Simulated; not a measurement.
Stepwise reaction of `C[Si](C)(N)S` with hydrogen, as a gas-phase model of exchange steps in deposition or etching. ΔE in kJ/mol.

Calculated with an electronic-structure code (gas phase, PBE0-D4/def2-TZVP geometries, no zero-point term in ΔE). CBS: MP2 limit from def2 TZ/QZ plus the TZ coupled-cluster correction, frozen cores. This one scheme is used for every species. Functionals use def2-TZVPP. B3LYP here is the variant with VWN-RPA as its local correlation; programs differ in this. Each species was taken in one conformer, which may not be the lowest.

| step | reaction | PBE-D4 | B3LYP-D4 | ωB97M-V | CCSD(T)/CBS |
| --- | --- | --- | --- | --- | --- |
| 2 | `C[SiH](N)S` + H₂ → `N[SiH2]S` + CH₄ | -16.3 | -20.9 | -17.5 | -17.4 |

**Question.** Give the row of step 1, `C[Si](C)(N)S` + H₂ → `C[SiH](N)S` + CH₄. (Best estimate.)

**Answer.** The program gave:
| step | reaction | PBE-D4 | B3LYP-D4 | ωB97M-V | CCSD(T)/CBS |
| --- | --- | --- | --- | --- | --- |
| 1 | `C[Si](C)(N)S` + H₂ → `C[SiH](N)S` + CH₄ | -15.3 | -20.0 | -17.2 | -17.2 |

**Question.** By hand: ΔE of the 2 steps together at CCSD(T)/CBS.

**Answer.** (-17.2) + (-17.4) = -34.6 kJ/mol, or -17.3 kJ/mol a step.

In ΔE the steps differ by no more than 0.2 kJ/mol. All are downhill at CCSD(T)/CBS. PBE-D4 differs from CCSD(T)/CBS by 1.1 to 1.9 kJ/mol a step. Isolated molecules leave out the surface, adducts and barriers. Largest T1 diagnostic: 0.010.

Wall-clock times of runs on species here (2 to 14 atoms): B97M-V/def2-TZVPP single point (3 runs), 0.15 to 9 s each on 2 threads; CCSD(T)/def2-TZVPP single point (5 runs), 0.1 s to 15 min each on 2 to 4 threads. They ran on Arm Neoverse V1 or Arm Neoverse V2 (where recorded). Some hosts were shared, and the program was a development build.
